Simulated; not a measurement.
Values are calculated unless marked as measured or tabulated.
Task: These are the eigenvalues of the occupied orbitals of an atom or ion with whole-number occupations (hartree). Level of theory: Dirac Kohn-Sham, HCTH/407, spin-unpolarised, spherical densities, point nucleus (a radial shooting solver on a logarithmic mesh with Libxc functionals).

| orbital | eigenvalue |
|---|---|
| 1s1/2 | -5238.520 |
| 2s1/2 | -1011.727 |
| 2p1/2 | -977.7195 |
| 2p3/2 | -762.5599 |
| 3s1/2 | -262.4327 |
| 3p1/2 | -247.0700 |
| 3p3/2 | -196.3812 |
| 3d3/2 | -173.0935 |
| 3d5/2 | -163.3587 |
| 4s1/2 | -70.36715 |
| 4p1/2 | -63.29745 |
| 4p3/2 | -49.51514 |
| 4d3/2 | -38.59840 |
| 4d5/2 | -36.15253 |
| 4f5/2 | -21.74283 |
| 4f7/2 | -21.06225 |
| 5s1/2 | -16.55945 |
| 5p1/2 | -13.65005 |
| 5p3/2 | -10.07396 |
| 5d3/2 | -5.87810 |
| 5d5/2 | -5.34988 |
| 6s1/2 | -2.75181 |
| 6p1/2 | -1.89060 |
| 6p3/2 | -1.34255 |
| 5f5/2 | -0.77656 |
| 5f7/2 | -0.70307 |

Which element is it, and in what charge state? The configuration may be excited. Open shells, if any, fill j = l - 1/2 first.

Result: Z = 100, fermium, charge +2: Fm2+ in [Rn] 5f12. The list shows which subshells hold electrons but not how many an open one holds; the 1s level, -5238.5 hartree, gives Z - s = 102.4 by -(Z - s)^2/2, which with screening and relativity narrows Z to a few neighbours, and the depths of the outer levels then fix element, charge and occupations together.

The run behind this took 0.28 s (wall time) on one thread (processor not recorded).
